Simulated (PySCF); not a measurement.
C₄H₁₁NSi. Atoms are numbered in the order given.

```xyz
17

C     -0.7918    -2.2864     0.8553
C     -0.3763    -0.9185     0.3859
C      0.7737    -0.6742    -0.2684
Si     1.4772     0.9893    -0.8037
C     -1.3430     0.1937     0.7390
N     -1.1044     1.3826    -0.0630
H     -0.0263    -3.0443     0.6381
H     -1.7376    -2.5986     0.3771
H     -0.9806    -2.2884     1.9441
H      1.4173    -1.5425    -0.4615
H      1.6295     1.9996     0.2833
H      2.8854     0.6576    -1.2242
H      0.8609     1.5987    -2.0196
H     -2.3819    -0.1916     0.6709
H     -1.1972     0.4511     1.8045
H     -1.4443     2.2311     0.3849
H     -1.5507     1.3114    -0.9763
```
Charge 0, spin multiplicity 1.

Coordinates come from a B3LYP-D3(BJ)/def2-SVP optimisation. The structure was generated by enumeration; whether it is a known compound was not checked. The values are those of a single conformer.

All values below come from HF/def2-TZVP (PySCF).

ESP charges are fitted to the potential on shells at 1.4 to 2.0 van der Waals radii. Atomic charges (e):

| atom | ESP fit | IAO | meta-Löwdin | Löwdin |
|---|---|---|---|---|
| C1 | -0.81 | -0.36 | -0.28 | ? |
| C2 | 0.41 | 0.06 | 0.07 | -0.21 |
| C3 | -0.47 | -0.50 | -0.42 | -0.29 |
| Si4 | 0.35 | 0.82 | 0.66 | 0.26 |
| C5 | 0.07 | -0.09 | -0.05 | ? |
| N6 | -0.62 | -0.57 | -0.49 | ? |
| H7 | 0.22 | 0.13 | 0.10 | 0.12 |
| H8 | 0.21 | 0.12 | 0.10 | 0.12 |
| H9 | 0.19 | 0.12 | 0.10 | 0.12 |
| H10 | 0.17 | 0.13 | 0.10 | ? |
| H11 | -0.10 | -0.19 | -0.15 | -0.06 |
| H12 | -0.14 | -0.22 | -0.18 | -0.07 |
| H13 | -0.11 | -0.19 | -0.16 | -0.06 |
| H14 | 0.01 | 0.10 | 0.07 | 0.12 |
| H15 | 0.07 | 0.13 | 0.10 | 0.13 |
| H16 | 0.27 | 0.25 | 0.22 | ? |
| H17 | 0.28 | 0.25 | 0.22 | ? |

Task: Some entries are withheld; supply them. (An estimate is asked for; the answer gives what the named calculation found.)

Result: 
- C1, Löwdin: -0.24
- C5, Löwdin: -0.27
- N6, Löwdin: -0.11
- H10, Löwdin: 0.14
- H16, Löwdin: 0.15
- H17, Löwdin: 0.16

Computed Mayer and Wiberg (Löwdin basis) orders of the bonds:
```csv
bond,Mayer,Wiberg
C1–C2,0.96,1.22
C2–C3,1.90,1.97
C3–Si4,0.93,1.11
C2–C5,0.94,1.15
C5–N6,0.98,1.40
C1–H7,1.00,0.90
C1–H8,0.98,0.90
C1–H9,0.98,0.90
C3–H10,0.97,0.84
Si4–H11,0.97,0.95
Si4–H12,0.96,0.94
Si4–H13,0.97,0.95
C5–H14,1.01,0.87
C5–H15,0.97,0.86
N6–H16,0.93,0.95
N6–H17,0.93,0.94
```
